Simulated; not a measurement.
**Four-centre ligand exchange**

Start structure (CH9NOSi, singlet), relaxed at PBE0-D4/def2-TZVP:

| atom | x (Å) | y (Å) | z (Å) |
| --- | --- | --- | --- |
| Si1 | -0.1531 | -0.8131 | 0.8146 |
| O2 | -1.0010 | 0.5750 | 1.0956 |
| H3 | 1.2857 | -0.5146 | 0.5882 |
| H4 | -0.8206 | -1.3572 | -0.3881 |
| N5 | -0.1610 | -1.9606 | 2.0758 |
| H6 | -0.2905 | 1.6598 | -1.3922 |
| C7 | 0.3926 | 1.5013 | -2.2262 |
| H8 | -0.7458 | 1.0950 | 1.8591 |
| H9 | 0.6126 | -2.0725 | 2.7069 |
| H10 | -0.9831 | -2.4525 | 2.3810 |
| H11 | 0.2919 | 2.3145 | -2.9448 |
| H12 | 1.4175 | 1.4691 | -1.8561 |
| H13 | 0.1547 | 0.5556 | -2.7136 |

The step: SiNH₅O ([NH2][SiH2][OH]) + CH₄ → CH₇NSi ([CH3][SiH2][NH2]) + H₂O; bonds formed: Si1–C7, O2–H6; bonds broken: Si1–O2, H6–C7. Basis: def2-TZVPP and def2-QZVPP; cores frozen in the correlated methods. Extrapolation: Hartree–Fock as exp(−7.88 √X), correlation as X^−2.97. Energies below are by CCSD(T) at an estimated basis limit (MP2 extrapolated from triple and quadruple zeta, plus CCSD(T) − MP2 in triple zeta).

**Question.** What are the electronic barrier and the energy of the step, from the start structure to the end structure? (Judge from chemistry; the value comes from the calculation.)

**Answer.** Computed: Barrier 286.4 kJ/mol; step energy 89.7 kJ/mol (uphill); reverse barrier, their difference, 196.6 kJ/mol. Barrier and step energy count from the start structure, the reverse barrier from the end structure.

The saddle point: One imaginary mode of 1278i cm⁻¹.
```json
{"pair": "Si1–C7", "start (Å)": "3.86", "saddle (Å)": "2.18", "end (Å)": "1.86"}
{"pair": "O2–H6", "start (Å)": "2.81", "saddle (Å)": "1.23", "end (Å)": "0.96"}
{"pair": "Si1–O2", "start (Å)": "1.65", "saddle (Å)": "1.90", "end (Å)": "3.62"}
{"pair": "H6–C7", "start (Å)": "1.09", "saddle (Å)": "1.38", "end (Å)": "4.16"}
```

Zero-point energy (harmonic, PBE0-D4): ZPE is 269.5 kJ/mol at the start and 267.4 kJ/mol at the saddle, so the barrier goes from 286.4 to 284.2 kJ/mol.

No T1 diagnostic of these runs exceeds 0.011.

Labels in which every atom is bracketed show which atoms are joined, not bond orders.

For scale, one of the runs: CCSD(T)/def2-TZVPP, 261 basis functions, launched by `dft run in.yaml --threads 4 --pin off --events-out ev --progress --plain --max-ram 9574MiB`. Hardware: 4 CPU threads of an Arm Neoverse V1, shared host. Wall time 2.6 min; peak host memory 6.3 GiB.
